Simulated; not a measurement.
All-electron atom: Au I in [Xe] 4f14 5d10 6s1.

Method: scalar-relativistic Kohn-Sham, PBE, spin-polarised, spherical densities, point nucleus; open shells are filled with parallel spins first (spin-orbit coupling, left out, can overturn this in heavy ions); computed with a radial shooting solver on a logarithmic mesh with Libxc functionals.

Energy parts (hartree):
| part | energy |
|---|---|
| total | -19011.8774 |
| kinetic | 21277.9699 |
| electron-nucleus | -47313.8695 |
| Hartree | 7386.3130 |
| exchange-correlation | -362.2908 |

Orbitals (lengths in bohr, moments of r in powers of bohr; r(max) is where P^2 peaks; r(90%) holds 90 % of the orbital's charge):
\begin{tabular}{lrrrrr}
orbital & occ. & eigenvalue (hartree) & r(max) & r(90%) & <r^4> \\ \hline
1s up & 1 & -2968.925 & 0.01041 & 0.0308 & 4.241e-07 \\
1s down & 1 & -2968.925 & 0.01041 & 0.0308 & 4.241e-07 \\
2s up & 1 & -523.8212 & 0.06016 & 0.110 & 0.00006219 \\
2s down & 1 & -523.8212 & 0.06016 & 0.110 & 0.00006219 \\
2p up & 3 & -452.7666 & 0.04981 & 0.105 & 0.00005052 \\
2p down & 3 & -452.7665 & 0.04981 & 0.105 & 0.00005052 \\
3s up & 1 & -123.6339 & 0.1696 & 0.270 & 0.002249 \\
3s down & 1 & -123.6336 & 0.1696 & 0.270 & 0.002249 \\
3p up & 3 & -103.0287 & 0.1690 & 0.277 & 0.002474 \\
3p down & 3 & -103.0285 & 0.1690 & 0.277 & 0.002474 \\
3d up & 5 & -81.04220 & 0.1376 & 0.260 & 0.001902 \\
3d down & 5 & -81.04207 & 0.1376 & 0.260 & 0.001902 \\
4s up & 1 & -26.83398 & 0.3826 & 0.583 & 0.05043 \\
4s down & 1 & -26.83366 & 0.3826 & 0.583 & 0.05042 \\
4p up & 3 & -20.07912 & 0.4028 & 0.629 & 0.06750 \\
4p down & 3 & -20.07871 & 0.4028 & 0.629 & 0.06750 \\
4d up & 5 & -11.97559 & 0.4103 & 0.684 & 0.09351 \\
4d down & 5 & -11.97508 & 0.4103 & 0.684 & 0.09351 \\
4f up & 7 & -2.98026 & 0.3756 & 0.801 & 0.1876 \\
4f down & 7 & -2.97972 & 0.3756 & 0.801 & 0.1875 \\
5s up & 1 & -3.98138 & 0.8478 & 1.33 & 1.356 \\
5s down & 1 & -3.98131 & 0.8479 & 1.33 & 1.353 \\
5p up & 3 & -2.19623 & 0.9529 & 1.56 & 2.604 \\
5p down & 3 & -2.19540 & 0.9529 & 1.56 & 2.582 \\
5d up & 5 & -0.25684 & 1.218 & 2.60 & 22.26 \\
5d down & 5 & -0.24627 & 1.213 & 2.55 & 20.82 \\
6s up & 1 & -0.22350 & 2.323 & 4.31 & 150.5 \\
6s down & 0 & -0.19727 & 2.312 & 4.36 & 157.0 \\
\end{tabular}

The highest occupied level is 6s up at -6.082 eV. For comparison, the ionisation energy in NIST's Atomic Spectra Database is 9.226 eV (measured). In exact Kohn-Sham theory the highest level is minus the ionisation energy, but local and semilocal functionals leave it too shallow, through self-interaction and a potential that decays too fast; potentials with the right tail come closer. Summed over all electrons, <r^2> = 59.99 bohr^2, which gives a Langevin (diamagnetic) susceptibility term of -47.5 x 10^-6 cm^3/mol. Spin moment in Bohr magnetons: 1. The density falls to 0.001 e/bohr^3 at r = 4.27 bohr.

Cost: the calculation behind this took 0.47 s on one thread (processor not recorded).
